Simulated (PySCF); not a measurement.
These 5 structures share the formula C8H6F2O. Method: PBE0-D3(BJ)/def2-SVP geometry optimisation, gas phase (PySCF). One conformer each; no zero-point energy, no entropy. No frequencies were run at this level. Point groups hold within 0.08 Å.

Task: Rank from lowest to highest electronic energy at this level (kJ/mol).
A. `[O:1]=[CH:2][c:3]1[cH:4][cH:5][cH:6][c:7]([CH:8]([F:9])[F:10])[cH:11]1` with O1–C2–C3–C4 -179°, C6–C7–C8–F9 58°
B. `[O:1]=[CH:2][c:3]1[cH:4][cH:5][cH:6][cH:7][c:8]1[CH:9]([F:10])[F:11]` with O1–C2–C3–C4 177°, C7–C8–C9–F10 -15°
C. `C1COc2c1cc(F)cc2F`
D. `FC1(F)OCc2ccccc21`
E. `[CH:1]#[C:2][C:3]1=[C:4]([F:5])[C:6](=[O:7])[CH2:8][CH2:9][C@H:10]1[F:11]` with C3–C4–C6–O7 178°, C4–C6–C8–C9 31°, C6–C8–C9–C10 -55°, C8–C9–C10–F11 -69°

Result: D (0.0), A (54.8), B (58.8), C (78.5), E (291.2).

As drawn, the lowest has an aromatic ring and two fluorines on one carbon, which the highest lacks; the highest has a C=O bond, a C≡C bond and a C=C bond outside aromatic rings, which the lowest lacks. Neighbours about 10 kJ/mol apart or less (O=Cc1cccc(C(F)F)c1 and O=Cc1ccccc1C(F)F) can change places with a better method, another conformer or zero-point energy.

| SMILES | E (Eh) | E rel (kJ/mol) | dipole (D) | point group | A, B, C (MHz) |
| --- | --- | --- | --- | --- | --- |
| FC1(F)OCc2ccccc21 | -582.34199 | 0.0 | 3.87 | Cs | 2136, 979.3, 763.4 |
| O=Cc1cccc(C(F)F)c1 | -582.32114 | 54.8 | 2.55 | Cs | 2005, 668.3, 550.2 |
| O=Cc1ccccc1C(F)F | -582.31961 | 58.8 | 4.33 | C1 | 1511, 1073, 674.9 |
| Fc1cc(F)c2c(c1)CCO2 | -582.31208 | 78.5 | 3.07 | – | 1765, 972.7, 632.1 |
| C#CC1=C(F)C(=O)CC[C@H]1F | -582.23109 | 291.2 | 3.42 | C1 | 1461, 1087, 680.2 |

Timing: 5 timed runs behind this (PBE0-D3(BJ)/def2-SVP geometry optimisation; inputs of 17 atoms) needed 67 s to 9.3 min of wall time each (median 5.7 min), on one thread of AMD EPYC 7R43 or Intel Xeon Platinum 8488C (where recorded). Some hosts were shared with other jobs, which can slow a run.
